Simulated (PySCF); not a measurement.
C2H3AlFNO, SMILES [CH3][Al]([F])[N]=C=O.

Coordinates come from a r2SCAN-D4/def2-SVP optimisation. The structure was generated by enumeration; whether it is a known compound was not checked. One conformer was computed; it need not be the lowest.

Two levels are set side by side: PBE/def2-TZVP (PySCF) and ωB97X/def2-TZVP (PySCF). Same geometry, gas phase. Differences are taken from unrounded values.

| quantity | ωB97X | PBE | PBE minus ωB97X |
|---|---|---|---|
| orbital gap (eV) | 12.20 | 5.67 | -6.53 |
| highest occupied level (eV) | -11.08 | -7.31 | 3.78 |
| lowest empty level (eV) | 1.12 | -1.64 | -2.75 |
| dipole moment (D) | 2.77 | 2.69 | -0.08 |
| mean polarisability (bohr³) | 52.6 | 56.2 | 3.6 |

PBE's occupied levels lie high since its potential decays too fast outside the molecule; exact exchange lowers them and widens the gap. PBE's more diffuse valence density responds more strongly to a field. Differences between two approximate levels are no errors against the true value.

Rough cost on one machine, each run with all the roots and properties that it gave: ωB97X against PBE within a factor of 2.
